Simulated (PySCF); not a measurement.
Co(CHO)(CO)4, C5HCoO5 (singlet state).
Cartesian coordinates in Å at the PBE0-D3(BJ)/def2-SVP level; atoms count from 1:
```xyz
12
C5HCoO5 angstrom
Co    -0.0237   -0.0451   -0.2956
C      0.2244    0.2152    1.6625
O     -0.3224   -0.4032    2.5220
H      0.9473    1.0320    1.9276
C     -0.2314   -0.2033   -2.0817
O     -0.3653   -0.2994   -3.2066
C      1.7474   -0.2625   -0.3194
O      2.8792   -0.4031   -0.3169
C     -0.7768    1.5665   -0.1911
O     -1.2607    2.5967   -0.1149
C     -1.0348   -1.4849    0.1021
O     -1.6677   -2.3916    0.3630
```

Theory: PBE0-D3(BJ)/def2-SVP geometry optimisation, gas phase (PySCF).

(1) Which atoms are bound to Co1, and at what distances?

(2) List the angles at Co1.

(3) What is the shape at Co1?

(4) What are the other bond lengths?

(5) Give some angles away from the centre.

Results:

(1) 5 atoms: C9 1.782 Å, C7 1.785 Å, C11 1.804 Å, C5 1.805 Å, C2 1.991 Å. The nearest atom not counted as bound is H4, at 2.65 Å.

(2) 
```tsv
angle	degrees	distance of the outer atoms (Å)
C2–Co1–C5	177.4	3.80
C7–Co1–C9	122.0	3.12
C9–Co1–C11	118.2	3.08
C7–Co1–C11	117.5	3.07
C5–Co1–C7	95.2	2.65
C5–Co1–C9	95.1	2.65
C5–Co1–C11	94.8	2.66
C2–Co1–C11	87.6	2.63
C2–Co1–C7	84.6	2.54
C2–Co1–C9	82.9	2.50
```

(3) Trigonal bipyramidal: τ5 = (β − α)/60° = 0.92 from the two widest angles, 177.4° and 122.0° (0 for a square pyramid, 1 for a trigonal bipyramid). The Co–C distances aren't all alike: 1.782 to 1.991 Å.

(4) C2–O3 1.192 Å; C5–O6 and 3 like bonds 1.139 Å. (A selection.)

(5) Co1–C2–O3 125.8°, Co1–C5–O6 179.8°.

Point group: near Cs, missed by 0.24 Å at most; the miss may be what the optimiser left on a soft mode. Charge 0, singlet. PBE0-D3(BJ)/def2-SVP frequencies: not computed here.

Run time: the PBE0-D3(BJ)/def2-SVP geometry optimisation behind this (12 atoms in its input) needed 7.6 min on one thread of Arm Neoverse V1, with a peak memory of 0.76 GiB. The host was shared with other jobs, which can slow a run.
